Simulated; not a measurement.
**Isomers**

Structures of C2H4AlF, closed shell, relaxed at PBE0-D4/def2-TZVP (vibrations not checked; lower isomers may exist, and structures with a doubtful reference or unclear bonds are left out). Program: an electronic-structure code. Basis: def2-TZVPP. Cores are frozen in the correlated methods. B3LYP uses VWN-RPA correlation.

**Question.** Rank them by CCSD(T) energy, lowest first, and give each one's height above the lowest. Links in brackets join atoms within 1.22 times the sum of their covalent radii (1.1 for two metals). (An estimate is asked for; the value comes from the calculation.)
A.
C₂H₄AlF ([F][CH]1[CH2][AlH]1)
```
8
angstrom
F 1.0335 1.6803 -0.4778
C 0.5362 0.3935 -0.5739
C 0.2607 -0.3390 0.7546
Al -1.2450 -0.3167 -0.4280
H 1.2090 -0.1911 -1.2079
H 1.0049 -1.0260 1.1505
H -0.0352 0.3805 1.5317
H -2.7641 -0.5815 -0.7492
```
B.
C₂H₄AlF ([F][Al]1[CH2][CH2]1)
```
8
angstrom
F -0.3145 2.2082 -1.8695
Al -0.1399 0.9599 -0.8172
C 0.2118 0.1959 0.8666
C -0.1309 -0.8569 -0.3255
H 1.2161 0.0860 1.2729
H -0.5130 0.1880 1.6794
H -1.0395 -1.4322 -0.1541
H 0.6894 -1.5331 -0.5616
```
C.
C₂H₄AlF ([F][CH][CH][AlH2])
```
8
angstrom
F 0.6496 1.6906 -1.5701
C 0.5227 1.6922 -0.2376
C 0.1529 0.6193 0.4456
Al -0.2672 -1.1155 -0.3107
H 0.7633 2.6742 0.1626
H 0.0996 0.7923 1.5183
H -0.1965 -1.3831 -1.8683
H -0.6875 -2.2652 0.6982
```

**Answer.** By the calculation: B (0.00 kcal/mol), C (35.57 kcal/mol), A (63.74 kcal/mol). Heights count from the lowest.

**Question.** Do PBE-D4, r2SCAN-D4, PBE0-D4, B3LYP-D4, wB97M-V, HF, MP2 give the same order? (Judge from chemistry; the calculation decides.)

**Answer.** By the calculation: All do.

No T1 diagnostic of these runs exceeds 0.013.

For scale, one of the runs: CCSD(T)/def2-TZVPP, 191 basis functions, launched by `dft run in.yaml --threads 2 --pin off --events-out ev --progress --plain --max-ram 4352MiB`. Time: 60 s of wall clock on 2 CPU threads of an Arm Neoverse V1; the host was shared. Peak host memory: 2.1 GiB.
